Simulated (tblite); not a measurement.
Compound: C₆H₁₂N₂OSi.
Cartesian coordinates in Å at the GFN2-xTB level; atoms count from 1:
```xyz
22
C6H12N2OSi angstrom
C      0.661    2.729    0.165
C      0.196    1.492    0.102
Si    -1.173    0.815   -0.991
N     -1.013   -0.752   -0.289
C     -1.923   -1.848   -0.477
C     -0.325   -0.746    0.989
C      0.719    0.373    0.972
C      2.053   -0.070    0.369
N      1.931   -0.813   -0.750
O      3.122    0.239    0.844
H      1.443    3.015    0.852
H      0.283    3.503   -0.481
H     -2.437    1.537   -0.787
H     -0.894    0.674   -2.424
H     -1.392   -2.801   -0.391
H     -2.362   -1.777   -1.469
H     -2.732   -1.843    0.262
H     -1.033   -0.580    1.814
H      0.145   -1.723    1.153
H      0.933    0.727    1.984
H      1.024   -1.026   -1.131
H      2.762   -1.106   -1.236
```

Level: GFN2-xTB in tblite, geometry and Hessian alike; calculated harmonic values, unscaled, isolated species. The method is semi-empirical: single wavenumbers can be off by several per cent or more. Modes of hydrogen on silicon can be 10 to 20 % off. One conformer, not necessarily the lowest.

Harmonic wavenumbers (cm⁻¹): 52.4, 73.3, 87.8, 135.8, 169.7, 224.2, 256.2, 282.5, 337.3, 344.3, 371.7, 379.2, 395.7, 494.3, 521.5, 554.5, 564.6, 624.4, 669.4, 679.1, 695.5, 724.4, 743.2, 823.8, 844.7, 910.1, 941.5, 1005.5, 1028.2, 1043.1, 1084.6, 1109.0, 1157.7, 1195.0, 1200.0, 1231.3, 1239.0, 1279.3, 1288.1, 1346.1, 1414.0, 1421.6, 1440.6, 1485.4, 1503.7, 1510.6, 1693.9, 1766.0, 2193.7, 2239.4, 2853.8, 2899.3, 2917.7, 2946.4, 2964.6, 3033.7, 3078.3, 3111.4, 3441.1, 3524.1.

A = 1680, B = 1005, C = 764.9 MHz; mass 156.072 u (most abundant isotopes); point group C1, symmetry number 1.

Task: What is the zero-point energy?

Result: ½Σν̃ = 37774 cm⁻¹ = 108.00 kcal/mol.

Task: Entropy at 400 K, 1 bar (ideal gas, RRHO, classical rotation)?

Result: Translation 42.53, rotation 30.78, vibration 47.03: S = 120.3 cal/(mol K).

Task: And Cp and H(400 K) − H(0)?

Result: Cp = 58.11 cal/(mol K), of which vibrations give 50.16 (their classical limit is 60 R = 119.2); H(400 K) − H(0) = 13.27 kcal/mol without the zero-point energy, 10.09 from vibrations.

Task: Which modes carry the vibrational entropy at 400 K?

Result: 52.4 cm⁻¹: 5.31; 73.3 cm⁻¹: 4.64; 87.8 cm⁻¹: 4.29; 135.8 cm⁻¹: 3.43; 169.7 cm⁻¹: 3.00; 224.2 cm⁻¹: 2.47 cal/(mol K); the other 54 give 23.90 together.

Task: Blend soft modes into free rotors: weight 1/[1 + (100 cm⁻¹/ν̃)⁴] for the oscillator and the rest for a rotor with moment μB/(μ + B), μ = h/(8π²ν), B = 10⁻⁴⁴ kg m². What vibrational entropy results?

Result: 43.90 cal/(mol K) in place of 47.03, which changes −T·S at 400 K by +1.25 kcal/mol.

Hindered rotation and anharmonicity are outside this model. Other conformers, if any are populated, would add a mixing term that is left out. The structure is chiral; the term R ln 2 for an equal mix with its mirror image is left out.

The run took 1.8 s of wall time on one thread, Arm Neoverse N1 (aarch64), shared host. This covers the Hessian and the dipole derivatives.
